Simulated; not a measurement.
Hs0.5+, 107.5 electrons, occupied as [Rn] 5f14 6d(up 3, down 3) 7s(up 0.75, down 0.75) (fractional occupations, a model configuration). Method: scalar-relativistic Kohn-Sham, LDA (Slater exchange, Perdew-Wang correlation), spin-polarised, spherical densities, finite nucleus; Fermi nuclear charge, rms radius 5.97 fm (estimated from 0.836 A^(1/3) + 0.57 fm); computed with a radial shooting solver on a logarithmic mesh with Libxc functionals.

Normalised radial functions P(r) = r R(r), r in bohr:

```
   r/bohr * 7s, o 6d (the largest magnitude, 0.778, reaches the edge; | marks zero, & curves that meet)
 0.002216                             o *
   0.0026                             o *
 0.003027                             o *
 0.003552                             o *
 0.004135                             o *
 0.004853                             o *
 0.005649                             o *
  0.00663                             o *
 0.007718                             o*
 0.009057                             o*
  0.01054                             &
  0.01237                             &
   0.0144                            *|o
   0.0169                           * |o
  0.01968                           * |o
  0.02309                          *  | o
  0.02688                          *  | o
  0.03155                          *  |  o
  0.03673                           * |   o
   0.0431                            *|    o
  0.05018                             *    o
  0.05888                             | *   o
  0.06855                             |   * o
  0.08044                             |   * o
  0.09365                             |   *o
   0.1099                             | &
   0.1279                            &|
   0.1501                         o*  |
   0.1748                      o *    |
   0.2051                     o  *    |
   0.2388                     o    *  |
   0.2802                         o   |*
   0.3262                             |o   *
   0.3828                             |      o*
   0.4457                             |      *   o
    0.523                             | *          o
   0.6088                         *   |         o
   0.7145                   *         |   o
   0.8318                 *       o   |
   0.9761                o  *         |
    1.136         o               *   |
    1.333    o                        |    *
    1.552  o                          |             *
    1.822   o                         |                    *
    2.121      o                      |                       *
    2.489          o                  |                       *
    2.897              o              |                     *
      3.4                  o          |                 *
    3.958                      o      |            *
    4.645                        o    |       *
    5.407                          o  |    *
    6.346                            o| *
    7.387                            o|*
    8.669                             &
```

7s: eigenvalue -11.521 eV, 6 radial nodes at r = 0.0111, 0.0479, 0.124, 0.269, 0.550, 1.21 bohr, <r> = 2.70 bohr, 90 % of the charge inside 3.94 bohr. 6d: eigenvalue -9.237 eV, 3 radial nodes at r = 0.124, 0.320, 0.767 bohr, <r> = 2.04 bohr, 90 % of the charge inside 3.15 bohr.

The calculation behind this took 0.85 s of wall time on one thread (processor not recorded).
